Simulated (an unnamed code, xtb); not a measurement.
System: GeCl₂, charge 0, multiplicity 3 (an excited state; the ground state is a singlet). SMILES: [Cl][Ge][Cl]

Atoms: Ge1, Cl2, Cl3. Bonds: Ge1-Cl2, Ge1-Cl3.

Optimised bond lengths (Å) and angles (degrees) at several levels: GFN-FF with xtb; PBE/def2-TZVP with the unnamed code; MP2/def2-TZVP with the unnamed code. GFN-FF is a force field that takes no account of spin, so its geometry is not specific to the triplet; PBE and MP2 are unrestricted triplet calculations.

| coordinate | GFN-FF | PBE/def2-TZVP | MP2/def2-TZVP |
|---|---|---|---|
| Ge1-Cl2 | 2.127 | 2.182 | 2.149 |
| Cl2-Ge1-Cl3 | 92.7 | 119.4 | 117.4 |
